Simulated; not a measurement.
Reactions of `CCB(N)N`.

Gas-phase electronic energies from the program, PBE0-D4/def2-TZVP geometries. CCSD(T)/CBS adds triple-zeta CCSD(T) − MP2 to the extrapolated MP2 energy (def2 sets, frozen cores). This one scheme is used for every species. Elements past krypton have def2 core potentials. For Br, Sn outer-core shells are correlated without core-valence functions, which leaves a few kJ/mol of doubt a bond. Scalar relativity is left out up to krypton. Each species was taken in one conformer, which may not be the lowest.

**Question.** Order these by ΔE at CCSD(T)/CBS, lowest first. (Best estimate.)
A. `CCB(N)N` + `NCSCO` → `NB(N)CO` + `CCSCN`
B. `CCB(N)N` + HBr → `NB(N)Br` + `CC`
C. `CCB(N)N` → `CNB(C)N`
D. `CCB(N)N` + `C[O][SnH2][OH]` → `C[O][SnH]([CH3])[OH]` + `CB(N)N`
E. `CCB(N)N` + H₂O → `CCB(N)O` + NH₃
F. `CCB(N)N` + `SS` → `CCSS` + `NBN`
G. `CCB(N)N` + `CC(O)F` → `NB(N)O` + `CCC(C)F`

**Answer.** G (-123.3 kJ/mol), B (-91.0 kJ/mol), D (-55.5 kJ/mol), E (-23.2 kJ/mol), A (+8.8 kJ/mol), F (+17.7 kJ/mol), C (+26.3 kJ/mol).

Largest T1 diagnostic: 0.014, for `C[O][SnH2][OH]`.

Wall-clock times of runs on species here: PBE0-D4/def2-TZVP vibrational analysis (15 runs), 0.8 s to 3.9 min each. They ran on 2 to 4 threads of various AMD EPYC, Arm Neoverse and Intel Xeon processors (where recorded). Some shared hosts; development build.
